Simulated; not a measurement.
Polarisabilities and homonuclear dispersion coefficients (atomic units). All-electron calculation, scalar-relativistic Kohn-Sham, exchange-only LDA, spin-unpolarised, spherical densities, finite nucleus; Fermi nuclear charge, rms radius of each element as measured or else 0.836 A^(1/3) + 0.57 fm. Program: a radial shooting solver on a logarithmic mesh with Libxc functionals. Response by self-consistent Sternheimer equations with the Hartree and adiabatic exchange-only LDA kernel, the relativistic mass of each level held fixed and spin-orbit coupling left out. For heavy and open-shell atoms this level of theory can miss by tens of per cent. "Uncoupled" leaves out the induced potential. Quadrupole and octupole values are given only where no p, d or f shell is open.

species  configuration  alpha1 (bohr^3)  alpha1, uncoupled     C6  recommended alpha1
Bk        [Rn] 5f9 7s2            135.4              269.6   2040          125 +/- 25
Bk+       [Rn] 5f9 7s1            55.41              105.2  512.1                   -
Bk2+          [Rn] 5f9            13.08              34.93  90.55                   -
Bk3+          [Rn] 5f8            8.371              18.70  59.62                   -
Bk4+          [Rn] 5f7            6.309              12.83  43.03                   -
Bk5+          [Rn] 5f6            5.085              9.745  32.55                   -
Bk6+          [Rn] 5f5            4.254              7.822  25.39                   -

Recommended values: Schwerdtfeger and Nagle, table of static dipole polarisabilities (2023 update), measured or computed.

Beside tabulated values, note that spin-unpolarised runs miss the spin-polarisation part of the exchange energy of open shells.

Cost: 7 timed runs behind this took 1.2 to 6 s of wall time each (median 1.4 s), on one thread (processor not recorded).
